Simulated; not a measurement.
Results of a calculation; reference values are marked as such.
The bohrium ion Bh46+, configuration [Kr] 4d10 4f14 5s1 (not the ground configuration).

Code: a radial shooting solver on a logarithmic mesh with Libxc functionals. Model: scalar-relativistic Kohn-Sham, BLYP, spin-unpolarised, spherical densities, finite nucleus; Fermi nuclear charge, rms radius 5.97 fm (estimated from 0.836 A^(1/3) + 0.57 fm).

Energy parts (hartree):
| part | energy |
|---|---|
| total | -40289.8505 |
| kinetic | 51674.8287 |
| electron-nucleus | -101605.5390 |
| Hartree | 10194.4097 |
| exchange-correlation | -553.5499 |

Orbitals (lengths in bohr, moments of r in powers of bohr; r(90%) holds 90 % of the orbital's charge):
| orbital | occ. | eigenvalue (hartree) | <r^4> | r(90%) | <1/r> |
|---|---|---|---|---|---|
| 1s | 2 | -6309.447 | 8.305e-08 | 0.0202 | 166.8 |
| 2s | 2 | -1308.576 | 0.00001042 | 0.0707 | 39.44 |
| 2p | 6 | -1029.062 | 0.00001157 | 0.0725 | 29.48 |
| 3s | 2 | -392.6017 | 0.0003651 | 0.171 | 14.25 |
| 3p | 6 | -317.2866 | 0.0005041 | 0.186 | 11.54 |
| 3d | 10 | -267.2534 | 0.0003987 | 0.176 | 10.47 |
| 4s | 2 | -152.4806 | 0.006588 | 0.351 | 6.324 |
| 4p | 6 | -127.5829 | 0.009855 | 0.389 | 5.302 |
| 4d | 10 | -108.2705 | 0.01142 | 0.405 | 4.795 |
| 4f | 14 | -90.08773 | 0.009732 | 0.392 | 4.472 |
| 5s | 1 | -78.02864 | 0.07218 | 0.634 | 3.265 |

The highest occupied level is 5s at -2123.3 eV. The electron density at the nucleus is 2.565e+07 e/bohr^3 (large components only).

The calculation behind this took 0.13 s of wall time on one thread (processor not recorded).
